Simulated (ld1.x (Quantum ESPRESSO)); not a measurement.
# Pa ultrasoft: all-electron and pseudo phase curves

* Element: Pa (Z = 91)
* Generator: ld1.x (Quantum ESPRESSO) 7.5
* Type: ultrasoft
* Functional: LDA (PZ)
* Relativity: scalar-relativistic
* Frozen core: [Xe] 4f14 5d10
* Valence charge: 13
* Reference configuration: 5f2 6s2 6p6 6d1 7s1.5 7p0 (charge +0.5)
* Partial waves: 6s (bound): rcut 1.90, rcutus 2.05 bohr; 7s (bound): rcut 1.90, rcutus 2.05 bohr; 6p (bound): rcut 2.40, rcutus 2.65 bohr; 7p (bound, empty): rcut 2.40, rcutus 2.65 bohr; 6d (bound): rcut 3.95, rcutus 4.15 bohr; 6d channel at 2.05 Ry: rcut 3.95, rcutus 4.15 bohr; 5f (bound): rcut 1.20, rcutus 1.60 bohr; 5f channel at 3.2 Ry: rcut 1.20, rcutus 1.60 bohr
* Local potential: all-electron potential smoothed inside 1.55 bohr (lloc = -1)
* Core correction: Bessel-smoothed model core inside 1.20 bohr
* Augmentation charge: PSQ, radius 1.00 bohr

The phase is arctan(r·u′/u) with u = r·R(r), unwrapped; energies in Ry, scanned from -6 to 5 Ry. A pole is an energy at which the radial function vanishes at the test radius. The pseudo phase is shifted by a multiple of π to meet the all-electron one at the reference energy, and phase errors are pseudo minus all-electron; the curves can meet again beyond the range given. Levels narrower than the energy grid can be missing from the lists of poles. Where the grid stepped over a known ghost or core level, its pole and its step of π were put in at the level’s energy.

```
channel  radius (bohr)  reference energy (Ry)  poles, all-electron             poles, pseudo  unbroken range about the reference energy with phases within 0.05 rad  phase error 1 Ry above the reference energy (rad)
      s           4.52                  -0.50          -0.03, 2.98        -5.91, -0.03, 2.97                                                            -5.9 to 4.7                                             -0.000
      p           4.52                  -0.24    -1.86, 0.73, 4.05  -1.86, -0.36, 0.76, 4.57                                                            -0.3 to 1.7                                             +0.006
      d           4.52                  -0.38          -0.20, 2.04         -0.20, 2.04, 3.08                                                              below 0.5                                             -0.116
      f           4.52                  -0.39    -0.38, 1.37, 4.10         -0.38, 1.37, 4.10                                                        the whole range                                             +0.000
```

Note: ghost states, extra bound levels that the all-electron valence spectrum of the same l lacks: s at -80.4 eV, p at -4.9 eV. A true bound ghost makes a file unfit for plane-wave use.

Phases in the s channel:

| E (Ry) | all-electron | pseudo |
| --- | --- | --- |
| -6.00 | 1.475 | 4.617 |
| -5.48 | 1.470 | 1.470 |
| -4.96 | 1.464 | 1.464 |
| -4.44 | 1.457 | 1.457 |
| -3.92 | 1.448 | 1.448 |
| -3.40 | 1.438 | 1.438 |
| -2.88 | 1.423 | 1.423 |
| -2.36 | 1.401 | 1.401 |
| -1.84 | 1.365 | 1.365 |
| -1.32 | 1.288 | 1.288 |
| -0.80 | 0.903 | 0.903 |
| -0.28 | -1.410 | -1.410 |
| 0.24 | -1.661 | -1.661 |
| 0.76 | -1.846 | -1.846 |
| 1.28 | -2.995 | -2.999 |
| 1.80 | -4.459 | -4.460 |
| 2.32 | -4.628 | -4.629 |
| 2.84 | -4.698 | -4.699 |
| 3.36 | -4.748 | -4.749 |
| 3.88 | -4.803 | -4.807 |
| 4.40 | -4.907 | -4.921 |
| 4.92 | -5.519 | -5.809 |

Run time: the calculation behind this took 2.1 s (wall time) on one thread (processor not recorded).
